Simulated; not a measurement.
Consider the ligand exchange at a B–C bond: `CC([SiH3])BF` + CH₃OH → `COBF` + `CC[SiH3]`.

Calculated with an electronic-structure code (gas phase, PBE0-D4/def2-TZVP geometries, no zero-point term in ΔE). CCSD(T)/CBS adds triple-zeta CCSD(T) − MP2 to the extrapolated MP2 energy (def2 sets, frozen cores). This one scheme is used for every species. DFT in def2-TZVPP. B3LYP here is the variant with VWN-RPA as its local correlation; programs differ in this. Each species was taken in one conformer, which may not be the lowest.

CCSD(T)/CBS gives -134.9 kJ/mol.

Task: Another level gave -140.6 kJ/mol. Which?
A. PBE0-D4/def2-TZVPP
B. B97M-V/def2-TZVPP
C. B3LYP/def2-TZVPP
D. HF/def2-TZVPP

Result: B. B97M-V -140.6, PBE0-D4 -133.0, B3LYP -145.6, HF/def2-TZVPP -152.6 kJ/mol.

Largest T1 diagnostic among the species: 0.013.

The D4 term adds +4.8 kJ/mol with B3LYP and +2.7 kJ/mol with PBE0; it sums over pairs of atoms, weighted by their polarisabilities, and B3LYP, whose exchange is more repulsive, gets the larger term. In def2-TZVPP, CCSD(T) changes the Hartree–Fock value by +15.4 kJ/mol (the triples alone add +1.7 kJ/mol) and MP2 changes it by +16.1 kJ/mol. At CCSD(T), def2-SVP lies −17.4 kJ/mol from the extrapolated value and def2-TZVPP −2.3 kJ/mol.

CCSD(T)/CBS has its own doubt, a few kJ/mol and more with outer-core shells, so smaller differences from it don't rank the levels.

Wall times of runs on species here (6 to 13 atoms): PBE0-D4/def2-TZVPP single point (4 runs), 1.2 to 3.2 s each; B97M-V/def2-TZVPP single point (4 runs), 4.3 to 8 s each; PBE0-D4/def2-TZVP relaxation (4 runs), 6 to 30 s each; PBE0-D4/def2-TZVP vibrational analysis (4 runs), 29 s to 2.5 min each. They ran on 2 to 4 threads of Intel Xeon 6975P-C (where recorded). Some hosts were shared with other jobs. The program was a development build.
